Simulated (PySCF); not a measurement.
A mixed set of molecules.

All values: CAM-B3LYP/def2-SVPD (PySCF) at PBE0-D3(BJ)/def2-SVP geometries, gas phase, one conformer each. Core orbitals are frozen in the response; Δα² is half the sum of the squared differences of the principal polarisabilities.

(1) Rank by polarisability anisotropy Δα, highest first.
A. AlMe2(nacnacMe) (`CC1=CC(C)=[N](C)->[Al]([CH3])([CH3])[N]1C`)
B. `[CH3:1][Si@H:2]([NH2:3])[O:4][SiH3:5]` with C1–Si2–N3–H -42° and 162°, C1–Si2–O4–Si5 124°
C. `[CH2:1]=[CH:2][SiH2:3][SiH2:4][Cl:5]` with C1–C2–Si3–Si4 111°, C2–Si3–Si4–Cl5 178°

(2) Rank by HOMO energy, lowest first.
A. `[SiH3]/C=C/[SiH2]Cl`
B. `CC1=CC(C)=[N](C)->[Al]([CH3])([CH3])[N]1C`
C. `C=C[SiH2][SiH2]Cl`
D. `C[Si@H](N)O[SiH3]`

(3) Rank by mean static polarisability, lowest first.
A. `[SiH3]/C=C/[SiH2]Cl`
B. `C=C[SiH2][SiH2]Cl`
C. `CC1=CC(C)=[N](C)->[Al]([CH3])([CH3])[N]1C`
D. `C[Si@H](N)O[SiH3]`

Results:

(1) A (8.70 Å³), C (6.22 Å³), B (1.68 Å³).

(2) A (-9.52 eV), D (-9.15 eV), C (-8.96 eV), B (-6.79 eV).

(3) D (11.24 Å³), A (13.97 Å³), B (14.36 Å³), C (22.95 Å³).

All values together:

```
                                   SMILES    formula  μ (D)  HOMO (eV)  LUMO (eV)  α (Å³)  Δα (Å³)  electrons  α per electron (Å³)  ΔSCF removal energy (eV)
CC1=CC(C)=[N](C)->[Al]([CH3])([CH3])[N]1C  C9H19AlN2   3.38      -6.79       0.03   22.95     8.70        100                0.230                         –
                    [SiH3]/C=C(\[SiH3])Cl  C2H7ClSi2   1.07      -8.99      -0.32   14.19     6.16         64                0.222                      9.70
                        C[Si@H](N)O[SiH3]   CH9NOSi2   1.47      -9.15       0.95   11.24     1.68         58                0.194                     10.05
                        C=C[SiH2][SiH2]Cl  C2H7ClSi2   2.48      -8.96       0.03   14.36     6.22         64                0.224                      9.67
                      [SiH3]/C=C/[SiH2]Cl  C2H7ClSi2   1.46      -9.52      -0.05   13.97     6.00         64                0.218                     10.21
```

Conformers: `CC1=CC(C)=[N](C)->[Al]([CH3])([CH3])[N]1C`; `[CH3:1][Si@H:2]([NH2:3])[O:4][SiH3:5]` with C1–Si2–N3–H -42° and 162°, C1–Si2–O4–Si5 124°; `[CH2:1]=[CH:2][SiH2:3][SiH2:4][Cl:5]` with C1–C2–Si3–Si4 111°, C2–Si3–Si4–Cl5 178°; `[SiH3:1]/[CH:2]=[CH:3]/[SiH2:4][Cl:5]` with C2–C3–Si4–Cl5 -2°.

A dash marks a removal energy that wasn't run or isn't settled.

Cost: 5 timed runs behind this (TDDFT CAM-B3LYP/def2-SVPD; inputs of 12 to 31 atoms) took 75 s to 4.2 min of wall time each (median 1.7 min), on 1 to 2 threads of various AMD EPYC and Arm Neoverse processors. The hosts were shared with other jobs.
